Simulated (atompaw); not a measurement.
**LDA (PW92) PAW (atompaw) dataset for nitrogen, scalar-relativistic all-electron reference.**

atompaw 4.2.0.5 input, output lines left out:

```
N 7
LDA-PW scalarrelativistic loggrid 1500 logderivrange -3 5 201
2 2 0 0 0 0
2 0 1
2 1 4
0 0 0
c
v
v
1
2.45 2.30 2.10 2.20
y
3.3
n
y
-0.25
n
bloechl sinc
bessel
```

Problem. Is a potential produced?

Solution. No. atompaw 4.2.0.5 stopped with "atompaw: terminating projector 1000": the iteration for the Blöchl projector did not settle.

Timing: the atompaw run behind this lasted 0.91 s of wall time on one thread (processor not recorded).
